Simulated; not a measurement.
`[OH][Al]([OH])[F]` + `CC(C)(C)C[SiH3]` → `[OH][Al]([F])[SiH3]` + `CC(C)(C)CO`  (formal exchange of groups at the Al–O bond)

Isolated molecules relaxed with PBE0-D4/def2-TZVP; ΔE leaves out vibrations. CCSD(T)/CBS adds triple-zeta CCSD(T) − MP2 to the extrapolated MP2 energy (def2 sets, frozen cores). Functionals use def2-TZVPP. HSE06 is defined as in plane-wave codes. Each species was taken in one conformer, which may not be the lowest.

`[OH][Al]([OH])[F]`:

Z-matrix (Å, degrees):
```
Al
O 1 1.680
F 1 1.647 2 120.7
O 1 1.680 2 118.5 3 180.0
H 2 0.955 1 122.9 3 0.0
H 4 0.955 1 122.9 2 -180.0
```

`CC(C)(C)C[SiH3]`:

Cartesian coordinates in Å:
```
C 0.891 -0.435 1.735
C 0.009 -0.141 0.522
C -0.826 -1.378 0.205
C -0.915 1.027 0.853
C 0.919 0.214 -0.666
Si 0.145 0.634 -2.328
H 1.565 -1.272 1.535
H 0.284 -0.693 2.607
H 1.502 0.434 1.995
H -1.506 -1.203 -0.632
H -1.430 -1.666 1.069
H -0.187 -2.227 -0.056
H -1.597 1.250 0.029
H -0.343 1.935 1.066
H -1.522 0.800 1.734
H 1.613 -0.617 -0.848
H 1.551 1.069 -0.393
H -0.738 1.829 -2.255
H 1.239 0.933 -3.292
H -0.655 -0.493 -2.881
```

`[OH][Al]([F])[SiH3]`:

Z-matrix (Å, degrees):
```
Si
Al 1 2.432
H 1 1.488 2 110.4
H 1 1.487 2 111.4 3 -120.6
H 1 1.489 2 110.1 3 119.1
F 2 1.652 1 121.3 3 126.2
O 2 1.686 1 119.3 3 -54.0
H 7 0.956 2 125.3 1 -179.6
```

`CC(C)(C)CO`:

Cartesian coordinates in Å:
```
C 0.621 -0.715 -1.248
C -0.116 -0.014 -0.112
C -1.365 0.678 -0.647
C -0.511 -1.030 0.955
C 0.784 1.061 0.501
O 1.995 0.574 1.038
H 0.863 -0.010 -2.049
H 1.557 -1.151 -0.893
H 0.008 -1.513 -1.676
H -1.917 1.177 0.154
H -2.038 -0.046 -1.115
H -1.108 1.429 -1.399
H -1.006 -0.544 1.802
H 0.358 -1.579 1.330
H -1.204 -1.771 0.547
H 0.215 1.615 1.262
H 1.071 1.777 -0.275
H 1.792 0.062 1.824
```

```json
{"level": "BHLYP-D4", "ΔE (kJ/mol)": "192.3"}
{"level": "HSE06", "ΔE (kJ/mol)": "169.6"}
{"level": "MP2/def2-TZVPP", "ΔE (kJ/mol)": "208.3"}
{"level": "HF/def2-QZVPP", "ΔE (kJ/mol)": "188.6"}
```

Problem. What does CCSD(T)/CBS give? (An estimate is asked.)

Solution. The program gave: +193.8 kJ/mol. The listed levels differ from it by -1.5, -24.2, 14.5, -5.2 kJ/mol.

Largest T1 diagnostic among the species: 0.013.

In def2-TZVPP, CCSD(T) changes the Hartree–Fock value by +3.2 kJ/mol (the triples alone add −0.6 kJ/mol) and MP2 changes it by +21.6 kJ/mol. Leaving LDA and LC-ωPBE aside and taking each functional with its dispersion term where it has one, the values, not all of them listed here, spread over 25.0 kJ/mol, from PBE-D4 to BHLYP-D4. LDA lies +3.0 kJ/mol from PBE without D4.

CCSD(T)/CBS has its own doubt, a few kJ/mol and more with outer-core shells, so smaller differences from it don't rank the levels.

Wall-clock times of runs on species here (6 to 20 atoms): PBE-D4/def2-TZVPP single point (4 runs), 2.2 to 4.8 s each on 2 threads, plus one NVIDIA H100 GPU for 2 of the runs; LC-wPBE/def2-TZVPP single point (3 runs), 2.8 to 4.9 s each on 2 threads, plus one NVIDIA H100 GPU for 2 of the runs; PBE0-D4/def2-TZVPP single point (4 runs), 2.4 to 4.3 s each on 2 threads, plus one NVIDIA H100 GPU for 2 of the runs; MP2/def2-QZVPP single point (4 runs), 4.8 to 18 s each on 2 threads, plus one NVIDIA H100 GPU for 2 of the runs; CCSD(T)/def2-TZVPP single point (4 runs), 10 to 69 s each on 2 threads, plus one NVIDIA H100 GPU for 2 of the runs; PBE0-D4/def2-TZVP vibrational analysis (2 runs), 79 to 99 s each on 2 threads. They ran on AMD EPYC 7R13 or Arm Neoverse V1 (where recorded). Some hosts and some GPUs were shared, and the program was a development build.
